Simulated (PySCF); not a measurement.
Match the calculated data to a structure.

All candidates are C7H8O.

| technique | computed result |
| --- | --- |
| Dipole | 0.56 D [CAM-B3LYP/def2-SVPD] |
| Polarisability | 84.7 au [CAM-B3LYP/def2-SVPD] |
| UV, first state | lowest singlet excitation: 5.44 eV (228 nm, f = 0.141) [TDDFT CAM-B3LYP/def2-SVPD] |
| NMR, other nuclei | isotropic shieldings of nuclei other than C and H, by class: 32 (1 O) ppm [GIAO PBE0/pcSseg-1] |
| Triplet | lowest triplet excitation (Tamm–Dancoff): 3.30 eV [TDA CAM-B3LYP/def2-SVPD] |
| 1H NMR | chemical shifts (computed TMS as zero) by class: 7.55 (1 H), 7.50 (1 H), 6.65 (1 H), 6.62 (1 H), 6.18 (1 H), 1.92 (3 H) ppm [GIAO PBE0/pcSseg-1] |
| 13C NMR | chemical shifts (computed TMS as zero) by class: 147.0 (1 C), 145.1 (1 C), 133.2 (1 C), 130.5 (1 C), 129.5 (1 C), 119.7 (1 C), 18.7 (1 C) ppm [GIAO PBE0/pcSseg-1] |
| UV, strongest line | among the 8 lowest singlet transitions: S4 at 6.46 eV (192 nm, f = 0.682) [TDDFT CAM-B3LYP/def2-SVPD] |
| Rotational structure | rotational constants A, B, C: 5.364, 1.385, 1.109 GHz [GFN2-xTB] |

The electronic properties come from PySCF, for the isolated species, density fitting. Levels stand in brackets. The structure is a single GFN2-xTB conformer in the gas phase; no vibrational or solvent corrections. GFN2-xTB frequencies show an imaginary mode (44i cm⁻¹), so this geometry is no minimum at that level. NMR classes are plain means over equivalent atoms (diastereotopic ones count apart unless rotation or inversion swaps them), as if these changed places fast.

Question: Which candidate is it?
A. `C=CCc1ccoc1`
B. `C=CC1C=COC=C1`
C. `C/C=C\c1ccoc1`
D. `C=CCc1ccco1`
E. `OC[C@@]12C=C[C@H]3[C@@H]1[C@H]32`

Answer: C. It is `C/C=C\c1ccoc1`. Numbering: `[CH3:1]/[CH:2]=[CH:3]\[c:4]1[cH:5][cH:6][o:7][cH:8]1`. Its formula, C7H8O, gives 4 degrees of unsaturation: 1 ring and 3 π bonds in the structure found (Kekulé form). 7 carbons fall into 7 classes; from least to most shielded: aromatic CH next to a ring oxygen [C6] (147.0 ppm), aromatic CH next to a ring oxygen [C8] (145.1 ppm), alkene CH carbon [C2] (133.2 ppm), substituted aromatic carbon [C4] (130.5 ppm), alkene CH carbon [C3] (129.5 ppm), aromatic CH carbon [C5] (119.7 ppm), allylic carbon [C1] (18.7 ppm). Hydrogen classes from least to most shielded: 1 H on an aromatic CH next to a ring oxygen, C8 (7.55 ppm), 1 H on an aromatic CH next to a ring oxygen, C6 (7.50 ppm), 1 H on an alkene CH carbon, C3 (6.65 ppm), 1 H on an aromatic CH carbon, C5 (6.62 ppm), 1 H on an alkene CH carbon, C2 (6.18 ppm), 3 H on an allylic carbon, C1 (1.92 ppm). The other shieldings belong to: 32 ppm, furan-type oxygen [O7]. The optimised geometry has point group Cs and is an asymmetric top.

The others, at the same levels:
- `C=CCc1ccco1` fails: its computed 13C shifts are 159.8 (1 C), 146.2 (1 C), 144.8 (1 C), 119.5 (1 C), 118.4 (1 C), 115.0 (1 C), 39.1 (1 C) ppm, 1H shifts are 7.37 (1 H), 6.64 (1 H), 6.43 (1 H), 6.11 (1 H), 5.39 (1 H), 5.19 (1 H), 3.51 (2 H) ppm and rotational constant A is 5.852 GHz (against 5.364 GHz).
- `C=CC1C=COC=C1` fails: it has 5 carbon classes against 7; its computed 13C shifts are 153.7 (1 C), 147.5 (2 C), 116.7 (1 C), 110.4 (2 C), 42.3 (1 C) ppm, 1H shifts are 6.46 (2 H), 6.11 (1 H), 5.22 (1 H), 4.98 (1 H), 4.80 (2 H), 3.48 (1 H) ppm and rotational constant A is 4.861 GHz (against 5.364 GHz).
- `OC[C@@]12C=C[C@H]3[C@@H]1[C@H]32` fails: its computed lowest singlet excitation is 5.67 eV (219 nm, f = 0.061) (against 5.44 eV), lowest triplet excitation (Tamm–Dancoff) is 3.62 eV (against 3.30 eV) and static isotropic polarisability is 75.1 au (against 84.7 au).
- `C=CCc1ccoc1` fails: its computed 13C shifts are 149.6 (1 C), 148.2 (1 C), 143.5 (1 C), 131.7 (1 C), 119.5 (1 C), 119.0 (1 C), 36.0 (1 C) ppm, 1H shifts are 7.48 (1 H), 7.38 (1 H), 6.59 (1 H), 6.03 (1 H), 5.49 (1 H), 5.20 (1 H), 3.30 (2 H) ppm and lowest singlet excitation is 6.13 eV (202 nm, f = 0.122) (against 5.44 eV).

Each candidate is one conformer, not necessarily the lowest. Dipoles, sizes and rotational constants follow the conformer. The torsions of the flexible species, by atom-mapped SMILES:
- `[CH3:1]/[CH:2]=[CH:3]\[c:4]1[cH:5][cH:6][o:7][cH:8]1`: C2–C3–C4–C5 179°
- `[CH2:1]=[CH:2][CH2:3][c:4]1[cH:5][cH:6][cH:7][o:8]1`: C1–C2–C3–C4 123°, C2–C3–C4–C5 -77°
- `[CH2:1]=[CH:2][CH:3]1[CH:4]=[CH:5][O:6][CH:7]=[CH:8]1`: C1–C2–C3–C4 -120°
- `[CH2:1]=[CH:2][CH2:3][c:4]1[cH:5][cH:6][o:7][cH:8]1`: C1–C2–C3–C4 121°, C2–C3–C4–C5 -76°

The conformers of `OC[C@@]12C=C[C@H]3[C@@H]1[C@H]32` aren't listed.

Wall time of the runs with 16 atoms in the input: PBE0/pcSseg-1 NMR shielding (4 runs), 34 to 60 s each; TDDFT CAM-B3LYP/def2-SVPD (3 runs), 52 to 86 s each; TDDFT PBE0/def2-SVPD, 77 s. They ran on one thread of Arm Neoverse N1 or Intel Xeon at 2.7 GHz (where recorded). Each time covers all that its run computed. Some hosts were shared with other jobs, which can slow a run.
